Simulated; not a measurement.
Results of a calculation; reference values are marked as such.
Initial-state core-level shifts of the polonium ion Po+ when its valence configuration changes from [Hg] 6p3. Level of theory: scalar-relativistic Kohn-Sham, PBE, spin-polarised, spherical densities, point nucleus; open shells are filled with parallel spins first (spin-orbit coupling, left out, can overturn this in heavy ions) (a radial shooting solver on a logarithmic mesh with Libxc functionals). Shifts are changes of the shell-averaged eigenvalues in eV (positive: less bound).

valence                          2s       3s       4p       5s
[Xe] 4f14 5d10 6p5           -3.688   -3.716   -3.716   -3.658
[Xe] 4f14 5d10 6s1 6p4       -1.806   -1.821   -1.823   -1.799
[Xe] 4f14 5d9 6s2 6p4        -7.096   -6.952   -6.791   -6.197
[Xe] 4f14 5d9.5 6s2 6p3.5    -3.545   -3.475   -3.398   -3.112
[Xe] 4f12 5d9.5 6s2 6p5.5   -52.869  -57.348  -47.721  -25.519
[Xe] 4f13 5d10 6p6          -27.666  -29.962  -25.425  -14.625
[Xe] 4f14 5d9 6p6           -10.573  -10.457  -10.294   -9.628
[Xe] 4f13.5 5d10 6s2 6p3.5  -11.995  -13.121  -10.907   -5.586
[Xe] 4f14 5d10 6s0.5 6p4.5   -2.774   -2.796   -2.796   -2.754

Time and hardware: 10 timed runs behind this took 0.4 to 0.44 s of wall time each (median 0.43 s), on one thread (processor not recorded).
